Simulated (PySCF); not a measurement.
A GIAO shielding run with PySCF (density fitting, non-relativistic, gas phase) on SMILES CCCC[P@](C)(=O)CC, C$_{7}$H$_{17}$OP:

```
$ OMP_NUM_THREADS=1 python probes_run.py task.json out

{"job": {"kind": "nmr", "xc": "PBE0", "basis": "pcSseg-1"}, "charge": 0, "multiplicity": 1}
C      4.115903     0.109025     0.009404
C      2.821886     0.111666     0.814352
C      1.592940     0.099693    -0.091738
C      0.291678     0.092187     0.700020
P     -1.136234     0.268384    -0.454088
C     -1.254256    -1.328700    -1.350892
O     -1.024722     1.422904    -1.354771
C     -2.614685     0.339334     0.650811
C     -3.876202     0.521825    -0.178474
H      4.978155     0.110394     0.672064
H      4.169430     0.989383    -0.626810
H      4.170364    -0.773976    -0.624131
H      2.791440     0.998361     1.451729
H      2.796882    -0.765919     1.466004
H      1.598227     0.981619    -0.736646
H      1.633712    -0.780845    -0.737835
H      0.195138    -0.814422     1.298270
H      0.259551     0.954951     1.371716
H     -1.308805    -2.177479    -0.676649
H     -0.381772    -1.415766    -1.994922
H     -2.139048    -1.294360    -1.982907
H     -2.671136    -0.550741     1.277481
H     -2.464301     1.209732     1.295325
H     -3.721241     1.322999    -0.898964
H     -4.120992    -0.387796    -0.722968
H     -4.722958     0.780162     0.454596
```

Hardware: 1 thread of an Arm Neoverse V1, shared host. The job also computes population analyses, field gradients.

Q: How large is the calculation?

A: 82 electrons, 245 basis functions and 1289 auxiliary functions.

Q: How long does it take, and how much memory does it need?

A: 81 s of wall time, with 14 SCF cycles and 4 response iterations; peak memory 1.2 GiB. Times on a shared host scatter by some tens of per cent.
